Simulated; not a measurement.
No IV, configuration [Rn] 5f13. All-electron calculation, scalar-relativistic Kohn-Sham, PBE, spin-unpolarised, spherical densities, finite nucleus; Fermi nuclear charge, rms radius 5.9 fm (estimated from 0.836 A^(1/3) + 0.57 fm). Program: a radial shooting solver on a logarithmic mesh with Libxc functionals.

Local quantities along the radius. ELF = 1/(1 + alpha^2) is the electron localisation function; alpha = (tau - tau_W)/tau_unif compares the Pauli kinetic energy density with that of the uniform gas. tau is taken from the large components.

r (bohr)	ELF	alpha
0.001179	1.000	0.02165
0.001372	0.999	0.02423
0.001584	0.999	0.02726
0.00183	0.999	0.03105
0.002113	0.999	0.03587
0.002441	0.998	0.04209
0.002841	0.997	0.05080
0.003281	0.996	0.06196
0.00379	0.994	0.07726
0.004377	0.990	0.09874
0.005095	0.983	0.1317
0.005884	0.969	0.1780
0.006795	0.942	0.2473
0.007848	0.890	0.3519
0.009063	0.795	0.5081
0.01055	0.644	0.7439
0.01219	0.488	1.024
0.01407	0.376	1.287
0.01625	0.335	1.408
0.01892	0.372	1.301
0.02185	0.472	1.057
0.02524	0.601	0.8151
0.02914	0.702	0.6516
0.03366	0.748	0.5812
0.03918	0.728	0.6117
0.04525	0.633	0.7612
0.05226	0.480	1.040
0.06036	0.364	1.321
0.07026	0.371	1.303
0.08115	0.495	1.009
0.09371	0.639	0.7511
0.1082	0.700	0.6551
0.125	0.643	0.7450
0.1455	0.458	1.089
0.168	0.327	1.435
0.1941	0.391	1.247
0.2241	0.583	0.8457
0.2609	0.704	0.6485
0.3013	0.684	0.6794
0.348	0.525	0.9521
0.4019	0.324	1.446
0.4642	0.320	1.458
0.5404	0.523	0.9559
0.6241	0.637	0.7549
0.7207	0.610	0.7988
0.8323	0.524	0.9538
0.969	0.460	1.084
1.119	0.467	1.069
1.292	0.510	0.9804
1.493	0.531	0.9405
1.724	0.490	1.020
2.007	0.369	1.308
2.318	0.209	1.946
2.676	0.080	3.398
3.091	0.020	7.049
3.598	0.003	18.79
4.156	0.000	59.09
4.799	0.000	230.7

On this mesh the ELF has minima near r = 0.016, 0.060, 0.17, 0.46, 0.97 bohr, which separate the shells, and maxima near 0.034 (0.75), 0.11 (0.70), 0.26 (0.70), 0.62 (0.64), 1.5 (0.53).

Run time: the calculation behind this took 0.17 s (wall time) on one thread (processor not recorded).
